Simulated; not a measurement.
Results of a calculation; reference values are marked as such.
All-electron atom: Rn II in [Hg] 6p(up 3, down 2). Level of theory: scalar-relativistic Kohn-Sham, PBE, spin-polarised, spherical densities, finite nucleus; Fermi nuclear charge, rms radius 5.6915 fm (a radial shooting solver on a logarithmic mesh with Libxc functionals).

Normalised radial functions P(r) = r R(r), r in bohr:

r,5d up,5d down
0.00226,0.0001,0.0001
0.003062,0.0003,0.0003
0.00415,0.0007,0.0007
0.00558,0.0015,0.0016
0.007562,0.0034,0.0034
0.01017,0.0074,0.0074
0.01378,0.0158,0.0158
0.01867,0.0329,0.0330
0.02511,0.0645,0.0646
0.03403,0.1209,0.1211
0.04575,0.2053,0.2056
0.062,0.3130,0.3135
0.08403,0.3970,0.3976
0.113,0.3688,0.3694
0.1531,0.1372,0.1374
0.2075,-0.2640,-0.2645
0.279,-0.5662,-0.5671
0.3781,-0.4460,-0.4467
0.5084,0.1374,0.1377
0.689,0.8245,0.8258
0.9337,1.1082,1.1099
1.255,0.8965,0.8967
1.701,0.4831,0.4806
2.306,0.1735,0.1709
3.1,0.0403,0.0394
4.201,0.0049,0.0048
5.649,0.0003,0.0003
7.656,0.0000,0.0000

5d up: eigenvalue -55.693 eV, 2 radial nodes at r = 0.171, 0.480 bohr, <r> = 1.08 bohr, 90 % of the charge inside 1.59 bohr. 5d down: eigenvalue -55.570 eV, 2 radial nodes at r = 0.171, 0.480 bohr, <r> = 1.07 bohr, 90 % of the charge inside 1.59 bohr.

Run time: the calculation behind this needed 0.4 s on one thread (processor not recorded).
